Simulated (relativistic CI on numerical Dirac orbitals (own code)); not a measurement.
One change at a time: Cm LV

Base calculation: Dirac-Coulomb-Breit CI, KLI orbitals optimised for each configuration, a model potential for QED, unscaled Slater integrals.

CI space (outside the closed core [Ar] 3d10): 4s²4p⁶4d⁶, 4s²4p⁶4d⁵4f, 4s²4p⁵4d⁷, 4s²4p⁴4d⁸, 4s4p⁶4d⁷, 4s4p⁶4d⁶4f, 4p⁶4d⁸, 4s4p⁵4d⁸, 4s²4p⁶4d⁵5s, 4s²4p⁶4d⁵5d, 4s²4p⁴4d⁷5s, 4s²4p⁶4d⁴5s², 4s4p⁶4d⁶5s, 4s²4p⁶4d⁵6s, 4p⁶4d⁷5s, 4s4p⁶4d⁵5s². Levels of other configurations are missing.

Variants: (1) valence Slater integrals scaled by 0.9; (2) Breit term removed. Shifts of the energy above 4s²4p⁶4d⁶ ³F4, in cm⁻¹, for the lowest level and the first level of each name with at least 55 % of one term (blank where a level changes its place among those of its configuration and J or its character, or is not in the variant):

| Level | Base | Δ(1) | Δ(2) |
| --- | --- | --- | --- |
| 4s²4p⁶4d⁶ ³F4 | 0 | 0 | 0 |
| 4s²4p⁶4d⁶ ³P0 | 121777 | -10007 | -2855 |
| 4s²4p⁶4d⁶ ⁵D3 | 534491 | +3626 | +8580 |
| 4s²4p⁶4d⁶ ³G5 | 581846 | -2081 | +11518 |
| 4s²4p⁶4d⁶ ³H6 | 585861 | -2755 | +13200 |
| 4s²4p⁶4d⁶ ³P1 | 681233 | -10441 | +7092 |
| 4s²4p⁶4d⁶ ³F3 | 690595 | -11975 | +8731 |
| 4s²4p⁶4d⁶ ⁵D2 | 1093253 | +4706 | +17185 |
| 4s²4p⁶4d⁶ ⁵D0 | 1104096 | +3472 | +16359 |
| 4s²4p⁶4d⁶ ³H5 | 1149585 | -1776 | +21094 |
| 4s²4p⁶4d⁶ ¹I6 | 1169325 | -4174 | +23094 |
| 4s²4p⁶4d⁶ ¹S0 | 1435226 | -28735 | +15778 |
| 4s²4p⁵4d⁷ ³P°0 | 2590956 | +18072 | +15269 |

At this charge energies of transitions that change n are usually good to better than 1 %, and those within a shell (Δn = 0) to a few per cent.

Ionisation energy from the two ground configurations alone: base 3284.38 eV; Breit term removed 3286.27 eV. The NIST ASD value (theoretical) is 3284 eV.

LS names give the leading component of a level, which can be under half, so a name can repeat, a term be missing and a line seem to break the LS rules.

Cost: 3 timed runs behind this took 2.1 to 2.9 s of wall time each, on one thread (processor not recorded).
